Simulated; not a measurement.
The numbers below are computed, except where a source is named.
Question: These are the eigenvalues of the occupied orbitals of an atom or ion with whole-number occupations (eV). Level of theory: scalar-relativistic Kohn-Sham, r2SCAN, spin-polarised, spherical densities, finite nucleus; meta-GGA in the generalised Kohn-Sham scheme; Fermi nuclear charge, rms radius of each element as measured or else 0.836 A^(1/3) + 0.57 fm (a radial shooting solver on a logarithmic mesh with Libxc functionals).

1s down: -162031.4
1s up: -162031.4
2s up: -32213.03
2s down: -32213.01
2p up: -25295.16
2p down: -25295.11
3s up: -8665.725
3s down: -8663.243
3p up: -6795.127
3p down: -6792.399
3d up: -5494.794
3d down: -5492.673
4s up: -2559.183
4s down: -2558.098
4p up: -1949.762
4p down: -1949.171
4d up: -1451.798
4d down: -1450.946
4f up: -966.8064
4f down: -964.7813
5s up: -793.4941
5s down: -787.0635
5p up: -594.1862
5p down: -585.7454
5d up: -414.8741
5d down: -405.6546
6s up: -288.6491
6s down: -283.2593
5f up: -244.0695
6p up: -225.7110
6p down: -222.3411

Which element is it, and in what charge state? The configuration may be excited. Open shells, if any, are filled with parallel spins first.

Answer: Z = 105, dubnium, charge +12: Db12+ in [Rn] 5f7. The list shows which subshells hold electrons but not how many an open one holds; the 1s level, -5954.5 hartree, gives Z - s = 109.1 by -(Z - s)^2/2, which with screening and relativity narrows Z to a few neighbours, and the depths of the outer levels then fix element, charge and occupations together.

The run behind this needed 0.26 s of wall time on one thread (processor not recorded).
